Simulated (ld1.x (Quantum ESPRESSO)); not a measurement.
## neptunium (Np): excitation energies, all-electron against PAW

ld1.x (Quantum ESPRESSO) 7.5 input, shortened:

```
&input
   title='Np', zed=93., rel=0, dft='PBESOL', iswitch=3,
   config='[Rn] 5f4 6d1 7s1 7p0'
 /
 &inputp
   pseudotype=3, lpaw=.true., tm=.true., lloc=-2, rcloc=2.75,
   nlcc=.false.,
   which_augfun='PSQ', rmatch_augfun_nc=.true.
 /
8
6S  1  0   2.00   0.00  2.65  3.00  0.0
7S  2  0   1.00   0.00  2.65  3.00  0.0
6P  2  1   6.00   0.00  2.40  2.76  0.0
7P  3  1   0.00   0.00  2.40  2.76  0.0
6D  3  2   1.00   0.00  2.45  2.90  0.0
6D  3  2   0.00   2.95  2.45  2.90  0.0
5F  4  3   4.00   0.00  1.05  1.25  0.0
5F  4  3   0.00  -0.50  1.05  1.25  0.0
 &test
   configts(1)='5f4 6s2 6p6 6d1 7s1 7p0'
 /
```

Energies are relative to the spin-unpolarised reference configuration 5f4 6s2 6p6 6d1 7s1 7p0; without spin polarisation the order of configurations can differ from experiment. Not all tests gave a result: test run stopped at test 7 of 7 (negative rho).

Its overlap operator is not positive definite in a basis up to 400 Ry (lowest eigenvalue s -0.13), so the file is unfit for use: the generalised eigenproblem breaks down once the basis is large enough, and its test numbers describe a broken file.

| valence configuration | charge | ΔE all-electron (eV) | error AE − PS (meV) |
| --- | --- | --- | --- |
| 5f4 6s2 6p6 6d1 7s2 7p0 | 0 | -5.687 | -0.9 |
| 5f4 6s2 6p6 6d1 7s0 7p0 | +2 | 10.316 | -2.8 |
| 5f4 6s2 6p6 6d0 7s0 7p0 | +3 | 29.589 | -0.3 |
| 5f5 6s2 6p6 6d1 7s0 7p0 | +1 | -6.481 | -240 |
| 5f4 6s2 6p6 6d1 7s0 7p1 | +1 | 2.590 | -4.3 |
| 5f4 6s2 6p6 6d2 7s1 7p0 | 0 | -5.685 | -1.3 |

Levels in the configuration 5f4 6s2 6p6 6d0 7s0 7p0:

| level | all-electron (eV) | pseudo (eV) |
| --- | --- | --- |
| 5f | -33.319 | -33.326 |
| 6s | -58.922 | -58.925 |
| 6p | -44.523 | -44.526 |

ld1.x printed “convergence not achieved” for 6 of the counted tests; their residual had stalled under 1e-8, short of the target of 1e-14.

The ghost test of this file was not conclusive.

Cost: the run behind this needed 12 s (wall time) on one thread (processor not recorded).
